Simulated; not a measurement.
Results of a calculation; reference values are marked as such.
Sb2+, 49 electrons, occupied as [Kr] 4d9.5 5s2 5p1 6p0.5 (fractional occupations, a model configuration). Code: a radial shooting solver on a logarithmic mesh with Libxc functionals. Model: Dirac Kohn-Sham, PBE, spin-unpolarised, spherical densities, point nucleus; open shells fill j = l - 1/2 first.

Normalised radial functions P(r) = r R(r) (large component), r in bohr:

```
   r/bohr * 5p1/2 (the largest magnitude, 0.746, reaches the edge; | marks zero)
 0.001825                             *
 0.002142                             *
 0.002493                             *
 0.002903                             *
 0.003406                             *
 0.003966                             *
 0.004617                             *
 0.005418                             *
 0.006307                             *
 0.007401                             |*
 0.008616                             |*
  0.01003                             |*
  0.01177                             |*
   0.0137                             |*
  0.01595                             | *
  0.01872                             | *
  0.02179                             |  *
  0.02537                             |  *
  0.02978                             |   *
  0.03466                             |   *
  0.04035                             |    *
  0.04736                             |    *
  0.05513                             |     *
  0.06418                             |     *
  0.07531                             |    *
  0.08768                             |   *
   0.1021                             |  *
   0.1198                             *
   0.1394                           * |
   0.1636                        *    |
   0.1905                      *      |
   0.2218                     *       |
   0.2603                     *       |
    0.303                       *     |
   0.3527                           * |
   0.4139                             |  *
   0.4819                             |       *
    0.561                             |           *
   0.6583                             |            *
   0.7664                             |          *
   0.8922                             |     *
    1.047                           * |
    1.219                  *          |
    1.419           *                 |
    1.665     *                       |
    1.939  *                          |
    2.257  *                          |
    2.648      *                      |
    3.083           *                 |
    3.618                *            |
    4.212                     *       |
    4.903                         *   |
    5.754                           * |
    6.699                            *|
    7.798                             *
    9.152                             *
    10.65                             *
     12.4                             *
    14.55                             *
    16.94                             *
```

5p1/2: eigenvalue -23.388 eV, 3 radial nodes at r = 0.121, 0.373, 1.00 bohr, <r> = 2.34 bohr, 90 % of the charge inside 3.42 bohr.

Timing: the calculation behind this took 0.21 s on one thread (processor not recorded).
